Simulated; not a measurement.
Stretching the O5–H6 bond in FGaH4O (SMILES O.[F][GaH2]) (multiplicity 1 held, fragments rigid). Energies count from the point at 0.974 Å.
Geometry at that point (charge 0, multiplicity 1):
```xyz
7

Ga     0.3546    -0.4193    -0.0457
H      0.6278    -1.1926     1.2783
H      1.2666    -0.1870    -1.2956
F     -1.4140    -0.2832    -0.4327
O      0.0384     1.6280     0.6115
H     -0.9085     1.5997     0.3859
H      0.4416     2.3020     0.0500
```

U- levels take the lowest unrestricted solution at each point, which mixes spins at long bonds. Active spaces are followed from a long bond inwards. Curves can end on different states.

Correlated levels freeze the cores. Filled d and f shells under p-block atoms count as core.

Run with an electronic-structure code. Each number belongs to the level named beside it.

Problem. Give the energy at R = 3.116 Å at the level U-HF/cc-pVDZ.

Solution. 95.1 kcal/mol

Problem. Estimate the energy at R = 3.116 Å that FIC-MRCISD+Q on CASSCF(4,3)/cc-pVDZ returns for this input.

Solution. 124.6 kcal/mol

Doubts at one or more of the structures used: a spin-contaminated determinant (U-HF/cc-pVDZ); active orbitals that take no part (FIC-MRCISD+Q on CASSCF(4,3)/cc-pVDZ).
